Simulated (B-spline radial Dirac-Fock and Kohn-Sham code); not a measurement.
## The M5 (3d5/2) hole of seaborgium ions: width and yield against charge

The computed values come from a radial atomic solver: one-electron (LDA, Dirac) transition rates at Dirac-Fock energies. Tabulated ground configurations, configuration averages; single configurations, so decays that open only by mixing (as 1s 2s² with 1s 2p² in Be-like ions) are missing and such tiny yields are far too low.

| ion | configuration | radiative (eV) | non-radiative (eV) | yield |
| --- | --- | --- | --- | --- |
| Sg | [Rn] 5f14 6d4 7s2 | 0.422 | 5.05 | 0.0771 |
| Sg⁺ | [Rn] 5f14 6d3 7s2 | 0.422 | 5.05 | 0.0771 |
| Sg²⁺ | [Rn] 5f14 6d3 7s1 | 0.422 | 5.05 | 0.0771 |
| Sg³⁺ | [Rn] 5f14 6d3 | 0.422 | 5.06 | 0.0771 |
| Sg⁴⁺ | [Rn] 5f14 6d2 | 0.423 | 5.06 | 0.0771 |
| Sg⁵⁺ | [Rn] 5f14 6d1 | 0.423 | 5.05 | 0.0772 |
| Sg⁶⁺ | [Rn] 5f14 | 0.423 | 5.05 | 0.0773 |
